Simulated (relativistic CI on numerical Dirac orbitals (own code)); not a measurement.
Hs⁶⁺ (6d2) in a crystal field

Calculated by Dirac-Coulomb-Breit CI, separate exchange-only KLI orbitals for each configuration, a model potential for QED, valence Slater integrals scaled by 0.8, one configuration in a parametric crystal field (own radial code).

Field parameters in Wybourne normalisation: D4h B²₀ = −7Ds, B⁴₀ = 21(Dq − Dt), B⁴₄ = 21√(5/14) Dq. The field is a parameter set, without covalency.

S is read from ⟨S²⟩ = S(S + 1).

Levels (cm⁻¹, degeneracy): 0 (1), 1767 (2), 2937 (1), 3885 (1), 14882 (1), 16225 (2), 18834 (1), 20040 (1), 21175 (1), 24760 (2), 26305 (1), 42623 (1).

Which field gives this pattern?
A. D4h, 10Dq = 35850, Ds = 550, Dt = -490 cm⁻¹
B. D4h, 10Dq = 35850, Ds = -1500, Dt = -490 cm⁻¹
C. D4h, 10Dq = 35850, Ds = 1360, Dt = -490 cm⁻¹
D. D4h, 10Dq = 35850, Ds = -680, Dt = -490 cm⁻¹

C. D4h, 10Dq = 35850, Ds = 1360, Dt = -490 cm⁻¹, ground level with S = 0.93.
